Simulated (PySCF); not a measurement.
H6AlN (SMILES N.[AlH3]), singlet, geometry from GFN2-xTB (such geometries of metal compounds can be far from the true shape).

PySCF was given this input:
```python
from pyscf import gto, scf

mol = gto.Mole()
mol.atom = '''
    Al   -0.643903   -0.123823    0.469415
    H     0.102186   -0.785350    1.682423
    H    -1.098604    1.373046    0.604630
    H    -1.442975   -1.056794   -0.508696
    N     0.994967    0.191333   -0.725347
    H     0.721601    0.631435   -1.601314
    H     1.456499   -0.689530   -0.941692
    H     1.667259    0.797562   -0.260322
'''
mol.basis = 'def2-sv(p)'
mol.charge = 0
mol.spin = 0
mol.verbose = 4
mol.max_memory = 1800
mol.build()

mf = scf.RHF(mol)
mf = mf.density_fit(auxbasis='def2-universal-jkfit')
mf.kernel()
```

Question: What is the computed Mulliken (on the basis functions themselves) charges in atom order (DF-HF/def2-SV(P) in PySCF)?

Answer: Al1 0.61, H2 -0.27, H3 -0.27, H4 -0.27, N5 -0.75, H6 0.32, H7 0.32, H8 0.32

Question: Predict the HOMO energy from DF-HF/def2-SV(P).

Answer: -10.65 eV

Question: What HOMO-LUMO gap does DF-HF/def2-SV(P) give?

Answer: 13.68 eV

Question: Estimate the nuclear repulsion energy that DF-HF/def2-SV(P) returns for this input.

Answer: 62.5924 Eh

Question: What number of basis functions does DF-HF/def2-SV(P) give?

Answer: 44

Question: Give the dipole moment at the level DF-HF/def2-SV(P).

Answer: 5.49 D
